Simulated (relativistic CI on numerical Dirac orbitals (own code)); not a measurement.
Radial Dirac CI calculation of Pt40+: levels, rates and radial parameters.

Command:

```sh
python run_levels.py task.json out
```

Input:

```
atom Pt  Z=78  charge=40  electrons=38
nucleus A=195  rms_radius_fm=5.4270
hamiltonian dirac-coulomb  breit=on  qed=on  c_scale=1
orbitals kli  potential=per-configuration
slater_scale 1
correlation none
mixing on
configurations
  [Kr] 4d2
  [Kr] 4d 4f
  [Ar] 3d10 4s2 4p5 4d3
  [Kr] 4f2
  [Ar] 3d10 4s2 4p4 4d4
  [Ar] 3d10 4s 4p6 4d3
  [Ar] 3d10 4s2 4p5 4d2 4f
  [Ar] 3d10 4p6 4d4
  [Ar] 3d10 4s 4p6 4d2 4f
  [Ar] 3d10 4s2 4p4 4d2 4f2
  [Ar] 3d10 4s 4p5 4d4
  [Ar] 3d10 4s2 4p5 4d 4f2
  [Ar] 3d10 4s2 4p4 4d3 4f
  [Kr] 4d 5s
  [Ar] 3d10 4p6 4d2 4f2
  [Kr] 4f 5s
  [Ar] 3d10 4s 4p6 4d 4f2
  [Kr] 4d 5p
  [Kr] 4f 5p
  [Ar] 3d10 4s 4p5 4d3 4f
end
```

Hardware: one thread of Neoverse-V1, on a shared host. Rates were computed among at most 500 levels.

Task: How large is the problem, and how long does it take?

Result: 14750 determinants at the lowest M give 14750 levels; 143 SCF iterations in all; about 96 s of CPU and 0.99 GiB at the peak.
